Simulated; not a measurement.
Species: B2+. Configuration: [He] 2s1. All-electron calculation, non-relativistic Kohn-Sham, exchange-only B88, spin-polarised, spherical densities, point nucleus; open shells are filled with parallel spins first. Program: a radial shooting solver on a logarithmic mesh with Libxc functionals.

Radial electron density D(r) = 4 pi r^2 rho(r):

r (bohr)  D(r) (e/bohr)  spin D(r)
0.03035          0.6161     0.0210
0.0334           0.7239     0.0246
0.03706          0.8592     0.0292
0.0408            1.003     0.0341
0.04527           1.181     0.0400
0.04983           1.367     0.0462
0.05529           1.594     0.0537
0.06086           1.827     0.0614
0.06753           2.104     0.0704
0.07434           2.383     0.0793
0.08249           2.706     0.0894
0.09153           3.047     0.0997
0.1007            3.370      0.109
0.1118            3.722      0.119
0.1231            4.037      0.127
0.1365            4.355      0.134
0.1503            4.614      0.138
0.1668            4.840      0.139
0.1836            4.984      0.137
0.2037            5.054      0.130
0.2242            5.028      0.119
0.2488            4.895      0.103
0.2739            4.672     0.0845
0.3039            4.330     0.0616
0.3345            3.934     0.0397
0.3712            3.439     0.0182
0.4086            2.947    0.00350
0.4533            2.410   -0.00277
0.499             1.939    0.00413
0.5537            1.487     0.0291
0.6095            1.145     0.0706
0.6763           0.8681      0.136
0.7504           0.6911      0.222
0.826            0.6080      0.315
0.9166           0.5873      0.423
1.009            0.6099      0.521
1.119            0.6523      0.610
1.232            0.6850      0.665
1.367            0.6941      0.686
1.505            0.6686      0.666
1.67             0.6035      0.603
1.838            0.5159      0.516
2.04             0.4046      0.405
2.245            0.3009      0.301
2.491            0.2008      0.201
2.743            0.1272      0.127
3.043           0.07040     0.0704
3.35            0.03700     0.0370
3.717           0.01643     0.0164
4.091          0.006917    0.00692
4.54           0.002362    0.00236
4.997         0.0007627   0.000763
5.545         0.0001900   0.000190

D(r) has 2 maxima, at r = 0.209, 1.33 bohr, and minima at 0.902 bohr, inside which lie 2.08 electrons.

The calculation behind this took 0.07 s of wall time on one thread (processor not recorded).
